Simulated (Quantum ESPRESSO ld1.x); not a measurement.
Input file for ld1.x (Quantum ESPRESSO 7.5):

```
 &input
    atom='Am',
    iswitch=1,
    rel=2,
    dft='PBESOL',
    config='[Rn] 5f7 7s2',
    rel_dist='energy',
    verbosity='high',
    lsmall=.true.,
    prefix='ld1',
    max_out_wfc=37,
    file_charge='ld1.rho',
 /
```

Command: `OMP_NUM_THREADS=1 ld1.x < ld1.in > ld1.out`

It prints (banner and zero overlaps left out):

```
     Program LD1 v.7.5 starts

 classical turning point too close to mesh           7           0          -1   [2 such lines]
 classical turning point too close to mesh           5           3           3
 state nlj           5           3   2.5000000000000000       not converged   [4 such lines]
     --------------------------- All-electron run ----------------------------

     dirac relativistic calculation

     atomic number is 95.00
     dft =PBESOL   lsd =0 sic =0 latt =0  beta=0.20 tr2=1.0E-14
     Exchange-correlation= PBESOL
                           (   1   4  10   8   0   0   0)
     mesh =2145 r(mesh) =  99.29777 a.u. xmin = -8.00 dx = 0.00800
     1 Ry =  13.60569312 eV, c = 137.03599908

     n l j   nl                  e(Ry)          e(Ha)          e(eV)
     Spin orbit split results
     1 0 0.5 1S 1( 2.00)   -9209.105122010   -4604.552561005-125296.2582275
     2 0 0.5 2S 1( 2.00)   -1740.894780802    -870.447390401 -23686.0801470
     2 1 0.5 2P 1( 2.00)   -1679.880763709    -839.940381854 -22855.9421542
     2 1 1.5 2P 1( 4.00)   -1349.376554865    -674.688277432 -18359.2033129
     3 0 0.5 3S 1( 2.00)    -443.811726955    -221.905863478  -6038.3661613
     3 1 0.5 3P 1( 2.00)    -416.181001244    -208.090500622  -5662.4309865
     3 1 1.5 3P 1( 4.00)    -339.379695499    -169.689847750  -4617.4959891
     4 0 0.5 4S 1( 2.00)    -115.047976220     -57.523988110  -1565.3074589
     4 1 0.5 4P 1( 2.00)    -102.506268781     -51.253134391  -1394.6688362
     4 1 1.5 4P 1( 4.00)     -82.150994470     -41.075497235  -1117.7212205
     3 2 1.5 3D 1( 4.00)    -296.385785326    -148.192892663  -4032.5340412
     3 2 2.5 3D 1( 6.00)    -281.101890855    -140.550945428  -3824.5860633
     5 0 0.5 5S 1( 2.00)     -25.780930505     -12.890465253   -350.7674289
     5 1 0.5 5P 1( 2.00)     -20.797818168     -10.398909084   -282.9687316
     5 1 1.5 5P 1( 4.00)     -15.784702950      -7.892351475   -214.7618244
     4 2 1.5 4D 1( 4.00)     -62.415910855     -31.207955428   -849.2117291
     4 2 2.5 4D 1( 6.00)     -58.716236322     -29.358118161   -798.8750927
     6 0 0.5 6S 1( 2.00)      -3.701685597      -1.850842799    -50.3639983
     5 2 1.5 5D 1( 4.00)      -8.533527646      -4.266763823   -116.1045584
     5 2 2.5 5D 1( 6.00)      -7.789082650      -3.894541325   -105.9758682
     4 3 2.5 4F 1( 6.00)     -32.730645559     -16.365322779   -445.3231192
     4 3 3.5 4F 1( 8.00)     -31.739915916     -15.869957958   -431.8435557
     6 1 0.5 6P 1( 2.00)      -2.264831565      -1.132415783    -30.8146033
     6 1 1.5 6P 1( 4.00)      -1.488391981      -0.744195990    -20.2506045
     5 3 2.5 5F 1( 6.00)      -0.204394625      -0.102197313     -2.7809305
     5 3 3.5 5F 1( 1.00)      -0.120963734      -0.060481867     -1.6457954
     7 0 0.5 7S 1( 2.00)      -0.286929172      -0.143464586     -3.9038703
     Averaged results
     1 0     1S 1( 2.00)   -9209.105122010   -4604.552561005-125296.2582275
     2 0     2S 1( 2.00)   -1740.894780802    -870.447390401 -23686.0801470
     2 1     2P 1( 6.00)   -1459.544624479    -729.772312240 -19858.1162600
     3 0     3S 1( 2.00)    -443.811726955    -221.905863478  -6038.3661613
     3 1     3P 1( 6.00)    -364.980130747    -182.490065374  -4965.8076549
     4 0     4S 1( 2.00)    -115.047976220     -57.523988110  -1565.3074589
     4 1     4P 1( 6.00)     -88.936085907     -44.468042954  -1210.0370924
     3 2     3D 1(10.00)    -287.215448644    -143.607724322  -3907.7652544
     5 0     5S 1( 2.00)     -25.780930505     -12.890465253   -350.7674289
     5 1     5P 1( 6.00)     -17.455741356      -8.727870678   -237.4974601
     4 2     4D 1(10.00)     -60.196106135     -30.098053068   -819.0097473
     6 0     6S 1( 2.00)      -3.701685597      -1.850842799    -50.3639983
     5 2     5D 1(10.00)      -8.086860648      -4.043430324   -110.0273443
     4 3     4F 1(14.00)     -32.164514334     -16.082257167   -437.6205115
     6 1     6P 1( 6.00)      -1.747205176      -0.873602588    -23.7719374
     5 3     5F 1( 7.00)      -0.156719830      -0.078359915     -2.1322819
     7 0     7S 1( 2.00)      -0.286929172      -0.143464586     -3.9038703

     final scf error:  9.2E-15 reached in  45 iterations

     Etot =  -61027.386501 Ry,  -30513.693251 Ha, -830319.892835 eV

     Ekin =   76332.041360 Ry,   38166.020680 Ha, 1038550.330199 eV
     Encl = -159022.867959 Ry,  -79511.433980 Ha,-2163616.340991 eV
     Eh   =   22665.818463 Ry,   11332.909231 Ha,  308384.170388 eV
     Exc  =   -1002.378365 Ry,    -501.189183 Ha,  -13638.052432 eV
```

Run on one thread of a shared host, so times are rough (Intel(R) Xeon(R) Processor @ 2.60GHz): 1.1 s of CPU time, 1.1 s wall, 45 iterations on 2145 mesh points.
